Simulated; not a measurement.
The numbers below are computed, except where a source is named.
The fluorine ion F4+, configuration [He] 2s2 2p1.

Code: a radial shooting solver on a logarithmic mesh with Libxc functionals. Model: non-relativistic Kohn-Sham, r2SCAN, spin-polarised, spherical densities, point nucleus; open shells are filled with parallel spins first; meta-GGA in the generalised Kohn-Sham scheme.

Energy parts (eV):
total: -2508.714
kinetic: 2505.302
electron-nucleus: -5485.641
Hartree: 679.909
exchange-correlation: -208.284

Orbitals (lengths in bohr, moments of r in powers of bohr; r(max) is where P^2 peaks):
| orbital | occ. | eigenvalue (eV) | r(max) |
|---|---|---|---|
| 1s up | 1 | -783.5480 | 0.1146 |
| 1s down | 1 | -781.7387 | 0.1145 |
| 2s up | 1 | -119.7149 | 0.6970 |
| 2s down | 1 | -115.1649 | 0.7048 |
| 2p up | 1 | -100.9599 | 0.5989 |
| 2p down | 0 | -96.0239 | 0.6127 |

The highest occupied level is 2p up at -100.96 eV. Summed over all electrons, <r^2> = 2.471 bohr^2, which gives a Langevin (diamagnetic) susceptibility term of -1.96 x 10^-6 cm^3/mol. For comparison, the ionisation energy in NIST's Atomic Spectra Database is 114.25 eV (semi-empirical). In exact Kohn-Sham theory the highest level is minus the ionisation energy, but local and semilocal functionals leave it too shallow, through self-interaction and a potential that decays too fast; potentials with the right tail come closer.

Time and hardware: the run behind this took 0.08 s on one thread (processor not recorded).
